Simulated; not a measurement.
Values are calculated unless marked as measured or tabulated.
Species: Fl. Configuration: [Rn] 5f14 6d10 7s2 7p2 (a chosen configuration; the ground configuration is not known).

Code: a radial shooting solver on a logarithmic mesh with Libxc functionals. Model: Dirac Kohn-Sham, LDA (Slater exchange, Perdew-Wang correlation), spin-unpolarised, spherical densities, point nucleus; open shells fill j = l - 1/2 first.

Energy parts (eV):
total: -1358838.10
kinetic: 2045593.99
electron-nucleus: -3865178.66
Hartree: 480029.25
exchange-correlation: -19282.67

Orbitals (lengths in bohr, moments of r in powers of bohr; r(90%) holds 90 % of the orbital's charge):
orbital  occ.  eigenvalue (eV)       <r^4>      <r^2>  r(90%)
1s1/2       2        -202820.9   5.384e-08  0.0001295  0.0180
2s1/2       2        -41606.41   6.374e-06   0.001837  0.0626
2p1/2       2        -40294.37   3.337e-06   0.001182  0.0528
2p3/2       4        -28200.88  0.00001083   0.002336  0.0713
3s1/2       2        -11181.62   0.0002328    0.01227   0.153
3p1/2       2        -10607.93   0.0001891    0.01074   0.146
3p3/2       4        -7671.624   0.0004410    0.01676   0.180
3d3/2       4        -6886.133   0.0002639    0.01223   0.159
3d5/2       6        -6400.839   0.0003250    0.01374   0.167
4s1/2       2        -3219.940    0.004381    0.05528   0.317
4p1/2       2        -2951.244    0.004246    0.05379   0.315
4p3/2       4        -2109.426    0.008770    0.07794   0.377
4d3/2       4        -1726.157    0.008240    0.07369   0.373
4d5/2       6        -1594.323    0.009756    0.08042   0.389
4f5/2       6        -1091.619    0.007858    0.06839   0.370
4f7/2       8        -1052.594    0.008498    0.07132   0.378
5s1/2       2        -850.4620     0.06253     0.2123   0.613
5p1/2       2        -731.9802     0.06854     0.2207   0.628
5p3/2       4        -486.7724      0.1403     0.3160   0.751
5d3/2       4        -324.5315      0.1823     0.3536   0.804
5d5/2       6        -290.6548      0.2178     0.3863   0.841
5f5/2       6         -98.1829      0.4367     0.5161    1.00
5f7/2       8         -90.8081      0.4817     0.5410    1.02
6s1/2       2        -160.7838       1.039     0.8635    1.24
6p1/2       2        -117.6888       1.377     0.9836    1.33
6p3/2       4         -64.3597       3.380      1.526    1.66
6d3/2       4         -17.1509       11.19      2.583    2.23
6d5/2       6         -12.8649       16.07      3.044    2.44
7s1/2       2         -13.6957       46.12      5.456    3.20
7p1/2       2          -5.1712       143.7      9.102    4.25
7p3/2       0          -1.5446       874.7      21.46    6.64

The highest occupied level is 7p1/2 at -5.171 eV. The density falls to 0.001 e/bohr^3 at r = 4.45 bohr.

The run behind this needed 0.23 s on one thread (processor not recorded).
